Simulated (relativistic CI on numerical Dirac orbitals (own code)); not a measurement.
**Forbidden transitions in Sg⁶⁸⁺**

Calculated at this level of theory: Dirac-Coulomb-Breit CI, separate exchange-only KLI orbitals for each configuration, QED by a radiative potential, unscaled Slater integrals (own radial code, finite nucleus).

Configurations in the expansion (outside the closed core [Ar] 3d10): 4s2 4p6 4d2, 4s2 4p6 4d 4f, 4s2 4p5 4d3, 4s2 4p5 4d2 4f, 4s 4p6 4d3, 4s 4p6 4d2 4f, 4s2 4p6 4f 5s, 4s2 4p6 4d 5s, 4s2 4p6 4d 5p, 4s2 4p6 4d 5d, 4s2 4p5 4d2 5s, 4s2 4p6 4d 5f, 4s2 4p6 5s 5p, 4s2 4p6 4d 5g, 4s2 4p6 4d 6s, 4s 4p6 4d2 5s, 4s2 4p6 4d 6d, 4s2 4p6 4d 6g, 4s2 4p6 4f2, 4s2 4p5 4f3, 4s 4p6 4f3, 4p6 4d4, 4p5 4d5, 4p5 4d4 4f, 4s2 4p6 4f 5p, 4s2 4p5 4f2 5p, 4s 4p6 4f2 5p, 4s2 4p6 5s2, 4s2 4p5 4f 5s2, 4s 4p6 4f 5s2, 4s2 4p6 5p2, 4s2 4p5 4f 5p2, 4s 4p6 4f 5p2, 4p6 4d3 5s, 4p5 4d4 5s, 4p5 4d3 4f 5s, 4s 4p6 4d 5s2, 4s 4p5 4d 4f 5s2, 4p6 4d 4f 5s2. Double excitations out of closed p, d and f shells are left out; levels of such configurations are missing from the list, as are those of other unlisted configurations, and high levels can miss mixing partners. These lack a partner that the ground configuration has and come out too high: 4s2 4p5 4d2 5s, 4s 4p6 4d2 5s.

| λ vac (nm) | Lower | Upper | Type | A (s⁻¹) | E lower (eV) | E upper (eV) |
| --- | --- | --- | --- | --- | --- | --- |
| 8.9829 | 4s2 4p6 4d2 3P_1 [5] | 4s2 4p6 4d2 1S_0 [9] | M1 | 2.60e+07 | 129.993 | 268.016 |
| 9.3483 | 4s2 4p5 4d3 3G°_5 [19] | 4s2 4p5 4d3 3H°_6 [57] | M1 | 1.88e+06 | 409.716 | 542.344 |
| 9.4250 | 4s2 4p6 4d2 3F_3 [3] | 4s2 4p6 4d2 1D_2 [8] | M1 | 2.79e+06 | 120.579 | 252.127 |
| 9.7465 | 4s2 4p6 4d2 3F_2 [1] | 4s2 4p6 4d2 3P_2 [4] | M1 | 7.39e+06 | 0.000 | 127.209 |
| 9.8496 | 4s2 4p6 4d2 3F_3 [3] | 4s2 4p6 4d2 3F_4 [7] | M1 | 1.59e+07 | 120.579 | 246.456 |
| 9.8774 | 4s2 4p5 4d3 5G°_5 [45] | 4s2 4p5 4d3 3H°_6 [90] | M1 | 1.14e+07 | 524.827 | 650.350 |
| 9.9252 | 4s2 4p6 4d2 3P_2 [4] | 4s2 4p6 4d2 1D_2 [8] | M1 | 1.28e+07 | 127.209 | 252.127 |
| 10.095 | 4s2 4p5 4d3 3H°_6 [21] | 4s2 4p5 4d3 3I°_7 [50] | M1 | 5.87e+06 | 410.249 | 533.062 |
| 10.141 | 4s2 4p5 4d3 5G°_6 [47] | 4s2 4p5 4d3 3H°_6 [90] | M1 | 1.18e+07 | 528.093 | 650.350 |
| 10.151 | 4s2 4p6 4d2 3P_1 [5] | 4s2 4p6 4d2 1D_2 [8] | M1 | 5.79e+06 | 129.993 | 252.127 |
| 10.282 | 4s2 4p6 4d2 3F_2 [1] | 4s2 4p6 4d2 3F_3 [3] | M1 | 1.62e+07 | 0.000 | 120.579 |
| 10.375 | 4s2 4p5 4d3 1H°_5 [28] | 4s2 4p5 4d3 3H°_6 [57] | M1 | 3.70e+06 | 422.838 | 542.344 |
| 10.474 | 4s2 4p5 4d3 3G°_5 [19] | 4s2 4p5 4d3 5G°_6 [47] | M1 | 3.14e+06 | 409.716 | 528.093 |
| 10.521 | 4s2 4p5 4d3 3H°_6 [21] | 4s2 4p5 4d3 5G°_6 [47] | M1 | 9.98e+06 | 410.249 | 528.093 |
| 10.646 | 4s2 4p6 4d2 1G_4 [6] | 4s2 4p6 4d2 3F_4 [7] | M1 | 4.94e+06 | 129.999 | 246.456 |
| 10.654 | 4s2 4p5 4d3 3G°_5 [52] | 4s2 4p5 4d3 3H°_6 [90] | M1 | 4.37e+06 | 533.979 | 650.350 |
| 10.845 | 4s2 4p6 4d2 3P_0 [2] | 4s2 4p6 4d2 3P_1 [5] | M1 | 8.92e+06 | 15.669 | 129.993 |
| 10.990 | 4s2 4p6 4d 4f 3H°_5 [41] | 4s2 4p6 4d 4f 3H°_6 [83] | M1 | 9.38e+06 | 502.198 | 615.017 |
| 11.779 | 4s2 4p5 4d3 1H°_5 [28] | 4s2 4p5 4d3 5G°_6 [47] | M1 | 2.65e+06 | 422.838 | 528.093 |
| 12.214 | 4s2 4p5 4d2 4f 3I_7 [127] | 4s2 4p5 4d2 4f 5K_8 [197] | M1 | 1.10e+07 | 781.756 | 883.268 |

Terms are leading LS components. Brackets give the number of a level in order of energy, since labels repeat. The list gives strong lines, with weight on those to low levels, among the lowest 400 of 7480 levels, so that lines to higher ones, which can be the strongest, are missing. Levels whose partners in the same complex of configurations lie outside the list can be far off, and so can their lines. Rates are taken at the computed energies, electric ones in the length gauge.

At this charge energies of transitions that change n are usually good to better than 1 %, and those within a shell (Δn = 0) to a few per cent.

(1) From the table, what is the radiative lifetime of 4s2 4p6 4d2 1D_2?

Answers

(1) The listed rates from this level add up to about 2.14e+07 s⁻¹, 100 % of its decay; with all channels τ = 4.65e-08 s.

LS names give the leading component of a level, which can be under half, so a name can repeat, a term be missing and a line seem to break the LS rules.

The run behind this needed 16 s (wall time) on one thread of Arm Neoverse V1. The host was shared, so the time is rough.
